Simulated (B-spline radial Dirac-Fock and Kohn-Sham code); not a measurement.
**Scattering functions of Os**

System: atomic osmium, [Xe] 4f14 5d5 6s2 6p1 (an excited configuration).

The run's input, task.json:

```json
{"items": [{
  "Z": 76,
  "q": 0,
  "cfg": [[1, 0, 2], [2, 0, 2], [2, 1, 6], [3, 0, 2], [3, 1, 6], [3, 2, 10], [4, 0, 2], [4, 1, 6], [4, 2, 10], [4, 3, 14], [5, 0, 2], [5, 1, 6], [5, 2, 5], [6, 0, 2], [6, 1, 1]],
  "A": 192,
  "rrms": 5.4126,
  "do": ["scatter"],
  "s": [0.0, 0.05, 0.1, 0.15, 0.2, 0.25, 0.3, 0.35, 0.4, 0.45, 0.5, 0.6, 0.7, 0.8, 0.9, 1.0, 1.1, 1.2, 1.4, 1.6, 1.8, 2.0, 2.5, 3.0, 3.5, 4.0, 5.0, 6.0],
  "pz": [0, 0.1, 0.2, 0.3, 0.4, 0.5, 0.6, 0.8, 1.0, 1.2, 1.4, 1.6, 1.8, 2.0, 2.5, 3.0, 4.0, 5.0, 7.0, 10.0, 15.0, 20.0, 30.0, 40.0, 60.0, 100.0],
  "hv_scatter": [5000, 8047.8, 17479.3, 20000, 100000, 200000, 500000, 1000000]
}]}
```

Command: `python xray_run.py task.json out`

These are calculated numbers from a radial finite-basis atomic code; the model is Dirac-Fock densities. f₀ is the Fourier transform of the spherical electron density, S the Waller-Hartree incoherent function, and s = sin θ/λ. The electron scattering factor follows from the Mott-Bethe formula f_e = 0.023934 Å⁻¹·(Z − f₀)/s².

| s (Å⁻¹) | f₀ | S | f_e (Å) |
| --- | --- | --- | --- |
| 0 | 76.000 | 0.000 | – |
| 0.05 | 74.645 | 1.694 | 12.970 |
| 0.1 | 71.484 | 4.811 | 10.808 |
| 0.15 | 67.779 | 7.692 | 8.745 |
| 0.2 | 64.060 | 10.278 | 7.144 |
| 0.25 | 60.459 | 12.745 | 5.951 |
| 0.3 | 57.011 | 15.113 | 5.050 |
| 0.35 | 53.738 | 17.367 | 4.349 |
| 0.4 | 50.661 | 19.516 | 3.790 |
| 0.45 | 47.789 | 21.572 | 3.334 |
| 0.5 | 45.122 | 23.528 | 2.956 |
| 0.6 | 40.358 | 27.085 | 2.370 |
| 0.7 | 36.239 | 30.146 | 1.942 |
| 0.8 | 32.641 | 32.818 | 1.622 |
| 0.9 | 29.482 | 35.233 | 1.375 |
| 1 | 26.722 | 37.468 | 1.179 |
| 1.1 | 24.340 | 39.556 | 1.022 |
| 1.2 | 22.312 | 41.518 | 0.892 |
| 1.4 | 19.195 | 45.128 | 0.694 |
| 1.6 | 17.039 | 48.375 | 0.551 |
| 1.8 | 15.483 | 51.251 | 0.447 |
| 2 | 14.237 | 53.735 | 0.370 |
| 2.5 | 11.541 | 58.404 | 0.247 |
| 3 | 9.140 | 61.586 | 0.178 |
| 3.5 | 7.288 | 63.952 | 0.134 |
| 4 | 6.057 | 65.816 | 0.105 |
| 5 | 4.785 | 68.561 | 0.068 |
| 6 | 4.039 | 70.446 | 0.048 |

f₀ starts at the number of electrons, 76, and has fallen to half at s ≈ 0.66 Å⁻¹. The sum of ⟨r²⟩ over the electrons is 79.39 bohr². It fixes the forward electron scattering factor, f_e(0) = (a₀/3)Σ⟨r²⟩ = 14.004 Å.
